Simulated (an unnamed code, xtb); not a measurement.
**Ligand exchange: NaCl + C2H5I → NaI + C2H5Cl**

Species: NaCl, singlet; C2H5I (iodoethane) `CCI`, singlet; NaI (Sodium Iodide), singlet; C2H5Cl (chloroethane) `CCCl`, singlet. The partners trade Cl for I: Na–Cl and C–I bonds give way to Na–I and C–Cl.

Shapes, held fixed at every level: PBE0-D4/def2-TZVP. Programs: unnamed code, xtb 6.7.1. The zero-point and thermal change to 298 K, harmonic and unscaled (PBE0-D4/def2-TZVP), is +2.0 kJ/mol.

```tsv
level	kind	ΔH(298 K) (kJ/mol)	less CCSD(T)/def2-TZVPP	core time (sum over the molecules)
GFN0-xTB	semi-empirical	-30.2	-17.9	-
SPW92/def2-TZVPP	LDA	-19.1	-6.8	5.7 s
BHLYP-D4/def2-TZVPP	global hybrid	-19.9	-7.6	13 s
PBE0-D4/def2-TZVPP	global hybrid	-19.5	-7.2	11 s
r2SCAN0-D4/def2-TZVPP	global hybrid	-20.6	-8.3	19 s
wB97M-V/def2-TZVPP	range-separated hybrid	-18.3	-6.0	42 s
B2PLYP/def2-TZVPP	double hybrid	-15.0	-2.7	20 s
CCSD(T)/def2-TZVPP	coupled cluster or CI	-12.3	0.0	3.1 min
```

The highest level, CCSD(T)/def2-TZVPP, gives ΔH(298 K) = -12.3 kJ/mol; the levels span -30.2 to -12.3. The column of differences is taken from that level and isn't an error. No measured value is set beside it here. For atoms past krypton def2 sets carry core potentials with scalar relativity. Outer-core shells of I, Na are correlated, in sets that cover them unevenly. Core time is wall time times threads, on shared x86 and Arm servers, and rough.

Timing: wall time, on various AMD EPYC, Arm Neoverse and Intel Xeon processors (where recorded). PBE0-D4/def2-TZVP vibrational analysis in the unnamed code (4 runs, 2 to 8 atoms), 4.3 to 66 s each on 2 to 4 threads. Some hosts were shared with other jobs. The unnamed code was a development build.
